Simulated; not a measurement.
Q: Ionisation of neutral polonium, [Hg] 6p4, to [Hg] 6p3 as the strength of local exchange is varied. Calculated with a radial shooting solver on a logarithmic mesh with Libxc functionals: scalar-relativistic Kohn-Sham, Slater X-alpha exchange (alpha = 2/3 is LDA exchange), no correlation, spin-polarised, spherical densities, finite nucleus; open shells are filled with parallel spins first (spin-orbit coupling, left out, can overturn this in heavy ions); Fermi nuclear charge, rms radius 5.5628 fm.

alpha  E(Po) (hartree)  exchange (hartree)  IE (eV)  -e of the level emptied (eV)  <r> of it (bohr)
0.561      -22104.0730           -320.6982    6.397                    3.295 (6p)             2.995
0.667      -22165.1451           -382.3771    7.077                    3.926 (6p)             2.900
0.699      -22183.6161           -401.0646    7.290                    4.126 (6p)             2.873
1.014      -22366.2823           -586.6870    9.570                    6.324 (6p)             2.640
?          -22183.0386           -400.4802    7.283                    4.120 (6p)             2.874

Which alpha was used in the last row?

A: alpha = 0.698. NIST Atomic Spectra Database: 8.418 eV (measured). The Delta-SCF value meets it near alpha = 0.85. Open shells are spherical and high-spin; term and fine-structure splittings are not resolved. Spin-orbit splitting is averaged out at the scalar-relativistic level.

Timing: 10 timed runs behind this needed 0.36 to 0.38 s of wall time each (median 0.37 s), on one thread (processor not recorded).
